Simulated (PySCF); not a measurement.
C2H6O3Si, SMILES [Si]1(O)(COC1)O. Atoms are numbered in the order given.

```xyz
12

O     -1.2080     1.6105     0.0000
Si    -0.0354     0.4470     0.0000
O      1.4022     1.2846     0.0000
C     -0.1778    -1.0514     1.1431
O      0.1311    -1.8903     0.0000
C     -0.1778    -1.0514    -1.1431
H     -0.8958     2.5235     0.0000
H      2.2205     0.7749     0.0000
H      0.5454    -1.2335     1.9567
H     -1.1946    -1.2554     1.5365
H      0.5454    -1.2335    -1.9567
H     -1.1946    -1.2554    -1.5365
```
Charge 0, spin multiplicity 1.

Coordinates come from a r2SCAN-D4/def2-SVP optimisation. The structure was generated by enumeration, and PubChem lists no compound with its InChIKey, so it may never have been made. Other conformers were not sampled.

All values below come from B3LYP/def2-TZVP (PySCF).

ESP charges are fitted to the potential on shells at 1.4 to 2.0 van der Waals radii. Atomic charges (e):

```
atom  ESP fit  meta-Löwdin  Löwdin    IAO  Mulliken
----  -------  -----------  ------  -----  --------
O1      -0.73        -0.75   -0.11  -0.80     -0.55
Si2      0.89         1.31    0.05   1.47      0.72
O3      -0.75        -0.76   -0.12  -0.80     -0.54
C4      -0.33        -0.28   -0.39  -0.38     -0.19
O5      -0.24        -0.41    0.11  -0.42     -0.30
C6      -0.33        -0.28   -0.39  -0.38     -0.19
H7       0.47         0.36    0.18   0.37      0.33
H8       0.45         0.36    0.18   0.37      0.32
H9       0.12         0.11    0.11   0.14      0.10
H10      0.16         0.11    0.12   0.14      0.09
H11      0.12         0.11    0.11   0.14      0.10
H12      0.16         0.11    0.12   0.14      0.09
```

Task: Give the Mayer and Wiberg (Löwdin basis) orders of the bonds. (An estimate is asked for; the answer gives what the named calculation found.)

Result: 
```json
[
 {"bond": "O1–Si2", "Mayer": "1.19", "Wiberg": "1.67"},
 {"bond": "Si2–O3", "Mayer": "1.17", "Wiberg": "1.63"},
 {"bond": "Si2–C4", "Mayer": "0.95", "Wiberg": "1.04"},
 {"bond": "C4–O5", "Mayer": "0.95", "Wiberg": "1.41"},
 {"bond": "Si2–C6", "Mayer": "0.95", "Wiberg": "1.04"},
 {"bond": "O5–C6", "Mayer": "0.95", "Wiberg": "1.41"},
 {"bond": "O1–H7", "Mayer": "0.87", "Wiberg": "1.01"},
 {"bond": "O3–H8", "Mayer": "0.88", "Wiberg": "1.02"},
 {"bond": "C4–H9", "Mayer": "0.95", "Wiberg": "0.91"},
 {"bond": "C4–H10", "Mayer": "0.93", "Wiberg": "0.89"},
 {"bond": "C6–H11", "Mayer": "0.95", "Wiberg": "0.91"},
 {"bond": "C6–H12", "Mayer": "0.93", "Wiberg": "0.89"}
]
```
